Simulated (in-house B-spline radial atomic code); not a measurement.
Spin-orbit splittings of orbital energies (j = l + 1/2 less j = l - 1/2) and ratios of mean radii (lower j over upper j) along the 18-electron series, configuration [Ne] 3s2 3p6. Computed with an all-electron radial atomic-structure program (B-spline basis): Dirac-Hartree-Fock, average of the configuration, finite nuclei.

| ion | Z | splitting of 2p (eV) | radius ratio of 2p | splitting of 3p (eV) | radius ratio of 3p |
| --- | --- | --- | --- | --- | --- |
| Re57+ | 75 | 1467.66 | 0.88844 | 376.64 | 0.93579 |
| Os58+ | 76 | 1560.8 | 0.88508 | 401.49 | 0.93381 |
| Ir59+ | 77 | ? | ? | ? | ? |
| Pt60+ | 78 | 1761.97 | 0.87816 | 455.29 | 0.92973 |
| Au61+ | 79 | 1870.44 | 0.87459 | 484.36 | 0.92763 |
| Hg62+ | 80 | 1984.48 | 0.87096 | 514.97 | 0.92547 |
| Tl63+ | 81 | ? | ? | ? | ? |
| Pb64+ | 82 | 2230.34 | 0.86346 | 581.1 | 0.92103 |
| Bi65+ | 83 | 2362.7 | 0.8596 | 616.77 | 0.91873 |
| Po66+ | 84 | ? | ? | ? | ? |
| At67+ | 85 | 2647.75 | 0.85164 | 693.74 | 0.91398 |

(1) Fill in the row of Ir59+.

(2) Fill in the row of Tl63+.

(3) Fill in the row of Po66+.

(4) With what power of Z does the column «splitting of 3p (eV)» change over this range?

## Answers

(1) splitting of 2p (eV): 1658.84; radius ratio of 2p: 0.88166; splitting of 3p (eV): 427.69; radius ratio of 3p: 0.93179.

(2) splitting of 2p (eV): 2104.37; radius ratio of 2p: 0.86724; splitting of 3p (eV): 547.19; radius ratio of 3p: 0.92327.

(3) splitting of 2p (eV): 2501.73; radius ratio of 2p: 0.85566; splitting of 3p (eV): 654.28; radius ratio of 3p: 0.91638.

(4) A fit of the logarithm of its size against log Z from Z = 75 to 85 has slope 4.88. An unscreened hydrogenic electron would give 4 at low Z; screening and relativity both raise the apparent power.

Cost: 11 timed runs behind this took 0.3 to 0.69 s of wall time each (median 0.42 s), on one thread (processor not recorded).
